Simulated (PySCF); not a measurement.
Compound: CH₆AlClSi.
Numbering: `[SiH3:1][CH2:2][AlH:3][Cl:4]` (hydrogens: H5, H6, H7 on Si1; H8, H9 on C2; H10 on Al3)

Computed with EOM-IP-CCSD/aug-cc-pVDZ in PySCF, restricted Hartree–Fock reference, frozen core, non-relativistic, gas phase, PBE0-D3(BJ)/def2-SVP geometry.

Hartree–Fock orbital energies give these Koopmans values (eV): HOMO 11.19, HOMO-1 12.46, HOMO-2 12.54, HOMO-3 12.64, HOMO-4 12.87, HOMO-5 13.17, HOMO-6 14.01, HOMO-7 15.60.

Q: What vertical ionisation energies does EOM-IP-CCSD give?

A: 
```
leading hole (HF orbital)  Koopmans (eV)  EOM-IP-CCSD (eV)  change (eV)  one-hole share
                     HOMO          11.19             10.40        -0.79            0.95
                   HOMO-1          12.46             11.65        -0.81            0.95
                   HOMO-2          12.54             11.77        -0.77            0.95
                   HOMO-3          12.64             11.91        -0.73            0.95
                   HOMO-4          12.87             12.18        -0.69            0.95
                   HOMO-5          13.17             12.40        -0.77            0.94
                   HOMO-6          14.01             13.12        -0.89            0.94
                   HOMO-7          15.60             14.53        -1.07            0.94
```

Q: Does the order of the lines follow the orbital energies?

A: Yes, no two lines change places. The corrections run from -1.07 to -0.69 eV, with a mean of -0.81 eV over the 8 lines; no line lies above its Koopmans value. Koopmans values leave out both the relaxation of the orbitals and the change in correlation energy.

Q: At what kinetic energies would He I light (21.22 eV) eject these electrons?

A: 10.82 eV (HOMO), 9.57 eV (HOMO-1), 9.45 eV (HOMO-2), 9.31 eV (HOMO-3), 9.04 eV (HOMO-4), 8.82 eV (HOMO-5), 8.10 eV (HOMO-6), 6.69 eV (HOMO-7).

Q: What total energy has the lowest final state, and which wavelength reaches it?

A: E(CCSD) + ionisation energy = -1032.32602 + 0.38216 = -1031.94386 Eh, at the geometry of the initial state. The threshold wavelength is 1239.84 eV nm/10.40 eV = 119.2 nm.

Lines less than 0.15 eV apart could change places at a higher level. One root was sought for each valence orbital with −ε under 21 eV, eight at most, so deeper holes and satellites are missing; no vibrational structure.

The values belong to the conformer `[SiH3:1][CH2:2][AlH:3][Cl:4]`: Si1–C2–Al3–Cl4 180°.

Run time: the PySCF run behind this (10 atoms in its input) needed 3.1 min of wall time on one thread (processor not recorded).
